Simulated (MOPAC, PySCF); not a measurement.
C$_{3}$H$_{4}$S, SMILES `CC=C=S`, neutral singlet in the gas phase. 

Cartesian coordinates (Å):
SMILES: C(=CC)=S
```xyz
8

C     -0.9839    -0.2294    -0.0161
C      0.3147     0.4687     0.2586
C      1.4763     0.0518    -0.1634
S      2.8554    -0.4552    -0.6719
H     -1.4724    -0.5194     0.9182
H     -0.8285    -1.1278    -0.6129
H     -1.6691     0.4277    -0.5588
H      0.3075     1.3836     0.8463
```
Charge 0, multiplicity 1.

All levels are single points at this geometry (PBE0-D3(BJ)/def2-TZVP); Pople sets use spherical d functions. Orbital energies aren't observables, and empty levels follow the basis.

| level | HOMO (eV) | LUMO (eV) | gap (eV) | dipole (D) | vertical IE, Delta-SCF (eV) |
|---|---|---|---|---|---|
| B3LYP-D3(BJ)/def2-TZVP in PySCF | -6.02 | -2.20 | 3.82 | 1.62 | 8.36 |
| M06-2X/def2-TZVP in PySCF | -7.30 | -1.09 | 6.22 | 1.61 | 8.52 |
| PBE-D3(BJ)/def2-TZVP in PySCF | -5.17 | -2.93 | 2.23 | 1.56 | 8.27 |
| B3LYP/3-21G in PySCF | -5.88 | -1.96 | 3.93 | 2.02 | – |
| BP86/6-31G* in PySCF | -5.07 | -2.80 | 2.26 | 1.81 | – |
| M06-2X/6-31G* in PySCF | -7.15 | -0.88 | 6.27 | 1.80 | – |
| SVWN5/6-31G* in PySCF | -5.06 | -2.86 | 2.20 | 1.82 | 8.34 |
| PM6 in MOPAC | -8.61 | -0.94 | 7.68 | 1.47 | – |
| PM7 in MOPAC | -8.53 | -1.18 | 7.36 | 1.71 | – |
